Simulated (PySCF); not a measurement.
**Telling isomers of C$_{5}$H$_{13}$OPSi apart by NMR**

PySCF 2.14 calculation with coordinates at the GFN2-xTB level and NMR shieldings at PBE0/pcSseg-1/GIAO; in vacuum, rapidly exchanging positions averaged, a single conformation, non-relativistic Hamiltonian.

Chemical shifts δ = σref − σ; TMS for ¹H (σref 31.72), ¹³C (σref 186.93), all at this level. Splittings of carbon signals by F and P are missing where no couplings were computed. Where no couplings were computed, multiplicities follow the n + 1 count of equivalent neighbours, and m marks all less simple cases (inequivalent or close neighbours, rings, F or P nearby). Shifts are as computed. Against solution values, carbons near 30 ppm lie about +3 ppm off and those near 130 ppm about +5 ppm. Of 1211 compounds with measured shifts, 218 miss one by over three times the rms of a fit or turn the order of signals round; such compounds aren't used in these exercises.

(1) Tabulate the signals of `CP1(=O)CC[SiH2]CC1`, `C[Si@H]1CC[P@H](=O)CC1`, `CC/C=C/CO[SiH2]P` and their relative energies.

(2) What is the quickest way to tell C[Si@H]1CC[P@H](=O)CC1 from CC/C=C/CO[SiH2]P?

(3) What is the quickest way to tell CP1(=O)CC[SiH2]CC1 from CC/C=C/CO[SiH2]P?

(4) What is the quickest way to tell CP1(=O)CC[SiH2]CC1 from C[Si@H]1CC[P@H](=O)CC1?

Answers

(1) 
| SMILES | carbon types | δC | δH | E rel. (kcal/mol) |
| --- | --- | --- | --- | --- |
| CP1(=O)CC[SiH2]CC1 | 4×CH2 1×CH3 | 31.1, 20.3, 4.1 | 4.11 (m, 1H), 3.99 (m, 1H), 2.07 (m, 2H), 1.78 (m, 2H), 1.30 (m, 2H), 1.18 (m, 3H), 1.00 (m, 2H) | 0.0 |
| C[Si@H]1CC[P@H](=O)CC1 | 4×CH2 1×CH3 | 29.7, 8.2, -4.7 | 7.02 (m, 1H), 4.21 (m, 1H), 2.36 (m, 2H), 1.86 (m, 2H), 1.10 (m, 2H), 0.71 (m, 2H), -0.04 (d, 3H) | 1.4 |
| CC/C=C/CO[SiH2]P | 2×CH 2×CH2 1×CH3 | 143.1, 133.0, 71.5, 28.5, 11.9 | 6.22 (m, 1H), 5.78 (m, 1H), 5.45 (m, 2H), 4.28 (d, 2H), 2.21 (m, 2H), 1.15 (t, 3H), 0.92 (m, 2H) | 30.2 |

Energies are electronic energies at PBE0/pcSseg-1 on these geometries, without zero-point or thermal terms, each for the one conformer computed, which needn't be the lowest.

(2) Count the carbon signals: 3 against 5. The first has an sp3 CH2 bonded to Si at 8.2 ppm, the second an alkene CH at 143.1 ppm. Their most deshielded carbons lie at 29.7 and 143.1 ppm. In the proton spectra the most deshielded non-exchanging signals are 7.02 (m, 1H) and 6.22 (m, 1H).

(3) Count the carbon signals: 3 against 5. The first has an sp3 CH2 bonded to Si at 4.1 ppm, the second an alkene CH at 143.1 ppm. Their most deshielded carbons lie at 31.1 and 143.1 ppm. In the proton spectra the most deshielded non-exchanging signals are 4.11 (m, 1H) and 6.22 (m, 1H).

(4) Both give the same number of carbon signals, with the same numbers of each carbon type, so the positions decide. The first has a methyl carbon bonded to P (CH3) at 20.3 ppm, the second a methyl carbon bonded to Si (CH3) at -4.7 ppm. Their most deshielded carbons lie at 31.1 and 29.7 ppm. In the proton spectra the most deshielded non-exchanging signals are 4.11 (m, 1H) and 7.02 (m, 1H).

Timing: 3 timed runs behind this (PBE0/pcSseg-1 NMR shielding; inputs of 21 atoms) took 39 s to 1.9 min of wall time each, on one thread of Arm Neoverse V1 or Intel Xeon at 2.5 GHz (where recorded). Some hosts were shared with other jobs.
